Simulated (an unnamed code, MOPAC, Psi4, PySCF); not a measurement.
Species: C$_{2}$H$_{6}$, charge 1, multiplicity 2. SMILES: [CH3+].[CH3]
Geometry: optimised at B3LYP-D3(BJ)/def2-TZVP (unnamed code).

Quantity: vertical ionisation energy to the singlet, in eV. Set-up: spin-orbit terms left out; non-relativistic; each state is the SCF solution reached for its charge and spin; 6-311+G** with 5d; valence correlation only; dispersion terms only where a functional's name holds one; 6-31G* and kin with 6d, 5d where marked; open shells spin-unrestricted. CBS(X,Y): correlation extrapolated as X^-3; Hartree-Fock from the larger set. The bracket is a focal-point correction in the basis named. Ab initio and DFT rows: single points at B3LYP-D3(BJ) geometries (unnamed code). Semi-empirical rows: differences of heats of formation at the shared geometry for vertical values.

Coupled cluster (unnamed code) is a level with limits of its own, used here on species with T1 under 0.025 (0.045 for open shells) and stable references: RI-MP2/CBS(def2-TZVPPD,def2-QZVPPD)+[CCSD(T)-MP2]/def2-TZVPPD.

Value to compare with, RI-MP2/CBS(def2-TZVPPD,def2-QZVPPD)+[CCSD(T)-MP2]/def2-TZVPPD (unnamed code): 18.99 eV.

| level | program | vertical ionisation energy to the singlet (eV) | difference |
|---|---|---|---|
| PM6 | MOPAC | 18.36 | -0.63 |
| MNDO | MOPAC | 17.86 | -1.13 |
| HF/6-31G* | unnamed code | 18.05 | -0.94 |
| HF/6-311+G** | unnamed code | 18.00 | -0.99 |
| PBE/6-31G* | unnamed code | 19.46 | 0.47 |
| B3LYP/STO-3G | unnamed code | 19.49 | 0.50 |
| M06-2X/6-31G* (5d) | PySCF | 19.08 | 0.09 |
| wB97X-D/6-31G* | Psi4 | 19.19 | 0.20 |
| MP2/6-31G* | unnamed code | 18.74 | -0.25 |
| wB97M-V/def2-TZVPD | unnamed code | 18.95 | -0.04 |

Among the 9 habitual levels, MNDO lies farthest from RI-MP2/CBS(def2-TZVPPD,def2-QZVPPD)+[CCSD(T)-MP2]/def2-TZVPPD (unnamed code) (-1.13 eV) and M06-2X/6-31G* (5d) nearest (0.09); 4 of 9 lie above it, and their mean absolute difference is 0.58 eV, the median 0.50. One case shows no general order.

The levels are drawn from those run, B3LYP/6-31G* more often than the rest, none by its result; left out are runs that failed, that the program found above a lower state of the same kind, or whose <S^2> lies over 0.5 above the pure value.
